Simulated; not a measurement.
The gradient vanishes at this geometry of GeH5Si (point group C2v).

```xyz
7

Si    -1.1743     0.0000     0.0000
Ge     1.3169    -0.0004     0.0000
H     -2.6941     0.0005     0.0000
H     -1.0205     1.4986     0.0000
H     -1.0215    -1.4986     0.0000
H      2.2972    -1.2229     0.0000
H      2.2962     1.2230     0.0000
```
Charge 0, spin multiplicity 2.

Task: Is this stationary point a minimum or a saddle point for PBE0/def2-TZVP, unrestricted? Give the evidence from the Hessian.

Result: Saddle of order 2, 1430i, 199i cm⁻¹. Modes (cm⁻¹): 1430i, 199i, 94, 194, 330, 547, 665, 828, 1030, 1261, 1970, 2000 (the lowest ones). The lowest imaginary mode moves mainly H4, H5, H3. Stepping along it and relaxing lowers the energy by 64.4 kcal/mol: the bonds are kept (that point against this one: Ge–Si 2.38 against 2.49 Å; sorted bond angles differing by up to 70°, perhaps another electronic state), and the point group is then Cs (first-order saddle, 115i cm⁻¹). Further pushes lead 0.58 kcal/mol lower still, to a minimum (same bonds; Cs). At the final point <S²> = 0.75.  So large a drop along so stiff a mode may mean that the electronic configuration changes on the way.
